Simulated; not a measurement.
A set of 12 reactions (bond dissociation), with CCSD(T)/CBS values in kJ/mol:

```csv
reaction,ΔE
`C[SiH2][SiH2][AsH2]` → `[AsH2]`• + `C[SiH2][SiH2]`•,285.9
`FC(F)C(Cl)I` → `Cl[CH]I`• + `F[CH]F`•,389.2
`C[O][Ga]([F])[F]` → `[F][Ga][F]`• + `C[O]`•,399.7
`BS[SiH](C)Cl` → `[BH2]`• + `C[SiH]([S])Cl`•,483.9
`C[N](C)[Mg][OH]` → `C[N](C)[Mg]`• + `[OH]`•,481.7
`C[SiH2][SiH](C)F` → `C[SiH]F`• + `C[SiH2]`•,341.0
`C#C[SiH2]CN` → `[CH2]N`• + `C#C[SiH2]`•,339.1
`FC(I)CI` → `F[CH]I`• + `[CH2]I`•,406.1
`CCO` → `[CH3]`• + `[CH2]O`•,391.3
`[NH2][Al]([F])[F]` → `[NH2][Al][F]`• + F•,676.6
`F[SiH](F)S` → `[SH]`• + `F[SiH]F`•,415.3
`C[SiH](Cl)Cl` → `[CH2][SiH](Cl)Cl`• + H•,460.1
```

Gas-phase electronic energies from the program, PBE0-D4/def2-TZVP geometries. CCSD(T)/CBS adds triple-zeta CCSD(T) − MP2 to the extrapolated MP2 energy (def2 sets, frozen cores). This one scheme is used for every species, atoms too. Functionals use def2-TZVPP. B3LYP here is the variant with VWN-RPA as its local correlation; programs differ in this. Open shells (•) are unrestricted, without spin–orbit coupling. Spin–orbit coupling would lower the free atoms: a little for F. def2 core potentials past Kr. For As, Ga, I, Mg outer-core shells are correlated without core-valence functions, so the limit isn't a true one: a few kJ/mol of doubt a bond, and 10 to 20 or more in all where bonds break to atoms. Scalar relativity is left out up to krypton. One conformer a species, not always the lowest.

Problem. Give the mean, mean absolute and largest difference (level minus CCSD(T)/CBS, kJ/mol) for: r2SCAN-D4, PBE0-D4, B3LYP-D4, ωB97X-V, B2PLYP, PBE, r2SCAN, PBE0, B3LYP, HF/def2-TZVPP, SCS-MP2/def2-TZVPP, CCSD(T)/def2-TZVPP, HF/def2-QZVPP, CCSD/CBS(def2). (An estimate is asked.)

Solution. Computed: 
```
             level    mean  mean absolute  largest
         r2SCAN-D4   -32.5           32.5    -50.7
           PBE0-D4   -23.1           23.1    -46.3
          B3LYP-D4   -27.8           27.8    -52.5
           ωB97X-V    -8.4            9.0    -26.6
            B2PLYP   -23.1           23.1    -32.8
               PBE   -28.2           28.2    -57.5
            r2SCAN   -34.3           34.3    -52.4
              PBE0   -28.8           28.8    -51.9
             B3LYP   -38.3           38.3    -63.0
     HF/def2-TZVPP  -131.5          131.5   -174.4
SCS-MP2/def2-TZVPP     0.9            9.3     21.2
CCSD(T)/def2-TZVPP   -13.4           13.4    -30.7
     HF/def2-QZVPP  -132.1          132.1   -171.8
    CCSD/CBS(def2)    -9.0            9.0    -14.3
```

The largest T1 diagnostic in the set is 0.030, for `C#C[SiH2]`• (customary mark 0.045).

CCSD(T)/CBS is a level of theory with its own doubt, and the functionals carry their triple-zeta basis error, so these figures describe this set and don't rank the functionals.

Wall times of runs on species here (2 to 14 atoms): PBE0-D4/def2-TZVPP single point (34 runs), 0.35 to 13 s each on 2 to 4 threads; r2SCAN-D4/def2-TZVPP single point (34 runs), 0.9 to 19 s each on 2 to 4 threads; CCSD(T)/def2-QZVPP single point (8 runs), 2.7 to 13 s each on 2 threads, plus one NVIDIA H100 GPU for 4 of the runs; MP2/def2-QZVPP single point (26 runs), 3.6 to 98 s each on 2 to 4 threads; PBE0-D4/def2-TZVP relaxation (34 runs), 1.4 s to 2.5 min each on 2 to 4 threads; PBE0-D4/def2-TZVP vibrational analysis (32 runs), 1.7 s to 11 min each on 2 to 4 threads. They ran on various AMD EPYC, Arm Neoverse and Intel Xeon processors (where recorded). Some hosts and some GPUs were shared, and the program was a development build.
